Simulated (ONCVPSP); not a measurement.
## PBEsol ONCV dataset for titanium, scalar-relativistic all-electron reference.

ONCVPSP 4.0.1 was run on this input:

```
# ATOM AND REFERENCE CONFIGURATION
# atsym  z   nc   nv     iexc    psfile
  Ti 22.00    5    2  -116133      upf
#
#   n    l    f
    1    0    2.00
    2    0    2.00
    2    1    6.00
    3    0    2.00
    3    1    6.00
    3    2    2.00
    4    0    2.00
#
# PSEUDOPOTENTIAL AND OPTIMIZATION
# lmax
    3
#
#   l,   rc,      ep,       ncon, nbas, qcut
    0    2.50    0.00    4    9    2.80
    1    2.05    0.38    4    7    4.70
    2    2.25    0.00    4    9    6.10
    3    2.35    0.21    3    7    4.70
#
# LOCAL POTENTIAL
# lloc, lpopt,  rc(5),   dvloc0
    4    5    1.40    0.00
#
# VANDERBILT-KLEINMAN-BYLANDER PROJECTORs
# l, nproj, debl
    0    1    2.20
    1    2    2.20
    2    3    2.80
    3    1    3.20
#
# MODEL CORE CHARGE
# icmod, fcfact, rcfact
    1    0.55    0.00
#
# LOG DERIVATIVE ANALYSIS
# epsh1, epsh2, depsh
   -2.00    5.00    0.02
#
# OUTPUT GRID
# rlmax, drl
    6.00    0.01
#
# TEST CONFIGURATIONS
# ncnf
    4
# nvcnf
#   n    l    f
    2
    3    2    2.00
    4    0    1.00
#
    2
    3    2    2.00
    4    0    0.00
#
    2
    3    2    1.00
    4    0    0.00
#
    2
    3    2    3.00
    4    0    0.00
#
```

Command:

```bash
oncvpsp.x < Ti.dat > Ti.out
```

The program printed (shortened: citation, most of the input echo, consistency checks and plot data are left out):

```
[... start of the log left out ...]
and semi-local pseudopoentials for all angular momenta

Calculating optimized projector #   1

 for l=   0

    Fraction of norm inside rc  0.225944
    Optimizing pswf for qcut=   2.81 a_B^-1,  ecut=   3.94 Ha
    Residual kinetic energy error=  4.55D-05 Ha

    Energy error per electron        Cutoff
         Ha          eV             Ha
         0.01000     0.27211        1.57
         0.00100     0.02721        2.71
         0.00010     0.00272        3.78
         0.00001     0.00027        7.26

   Wellstate for l =  1  n =  5
     eigenvalue =   0.3800
     asymptotic potential =   0.8800
     half-point radius =  7.5480

   Wellstate for l =  1  n =  6
     eigenvalue =   2.5800
     asymptotic potential =   3.0800
     half-point radius =  4.1106

Calculating optimized projector #   1

 for l=   1

    Fraction of norm inside rc  0.071162
    Optimizing pswf for qcut=   4.70 a_B^-1,  ecut=  11.05 Ha
    Residual kinetic energy error=  8.20D-04 Ha
 ERROR pspot:  first pseudo wave function has node,          program will stop
 ERROR pspot: try changing psp parameters for this l
```

The run stopped because the optimised pseudo-wave of the first projector has a node, so the radial equation cannot be inverted for a potential.

The run took about 0.66 s on one core of a shared server CPU.
